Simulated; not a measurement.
1-butyl-3-methylimidazolium salts: binding per atom (eV) at several levels, gas phase, relaxed structures. Core potentials for I in the def2 sets, no spin–orbit coupling. Binding counts from free atoms in the multiplicity of their measured ground term, without zero-point energy. The structures are stationary points that may keep the symmetry of their start. Correlated methods freeze inner cores and use unrestricted references for open shells.

| species | state | geometry | PBE-D4/def2-SVP | PBE-D4/def2-TZVP | r2SCAN-D4/def2-TZVP | PBE0-D4/def2-TZVP | MP2/def2-SVP |
| --- | --- | --- | --- | --- | --- | --- | --- |
| 1-butyl-3-methylimidazolium bromide (C8H15BrN2) | singlet | PBE-D4/def2-SVP | 4.38 | 4.33 | 4.21 | 4.24 | 4.07 |
| 1-butyl-3-methylimidazolium chloride (C8H15ClN2) | singlet | PBE-D4/def2-SVP | 4.39 | 4.34 | 4.22 | 4.25 | 4.07 |
| 1-butyl-3-methylimidazolium iodide (C8H15IN2) | singlet | PBE-D4/def2-SVP | 4.37 | 4.31 | 4.19 | 4.23 | 4.06 |
| 1-butyl-3-methylimidazolium tetrafluoroborate (C8H15BF4N2) | singlet | PBE-D4/def2-SVP | 4.63 | 4.56 | 4.44 | 4.46 | 4.34 |
| 1-butyl-3-methylimidazolium dicyanamide (C10H15N5) | singlet | r2SCAN-D4/def2-SVP | 4.72 | 4.66 | 4.48 | 4.53 | 4.35 |
| 1-butyl-3-methylimidazolium nonaflate (C12H15F9N2O3S) | singlet | PBE-D4/def2-SVP | 4.58 | 4.52 | 4.36 | 4.36 | 4.21 |

**Question.** Estimate the column for PBE0-D4/def2-SVP.

**Answer.** 1-butyl-3-methylimidazolium bromide (C8H15BrN2) 4.30; 1-butyl-3-methylimidazolium chloride (C8H15ClN2) 4.31; 1-butyl-3-methylimidazolium iodide (C8H15IN2) 4.29; 1-butyl-3-methylimidazolium tetrafluoroborate (C8H15BF4N2) 4.53; 1-butyl-3-methylimidazolium dicyanamide (C10H15N5) 4.59; 1-butyl-3-methylimidazolium nonaflate (C12H15F9N2O3S) 4.41.

Run times: 76 timed runs behind this (inputs of 26 to 42 atoms) needed 3.8 s to 4.5 min of wall time each (median 21 s), on 2 to 4 threads of various AMD EPYC and Arm Neoverse processors, plus one NVIDIA H100 GPU for 13 of the runs. Of these: MP2/def2-SVP single point (6 runs, 26 to 42 atoms), 6.5 to 19 s each on 2 to 4 threads, plus one NVIDIA H100 GPU for one of the runs; r2SCAN-D4/def2-SVP relaxation (30 atoms), 4.5 min on 4 threads. This isn't a like-for-like benchmark. The hosts and some GPUs were shared, so the times are rough. The program was a development build.
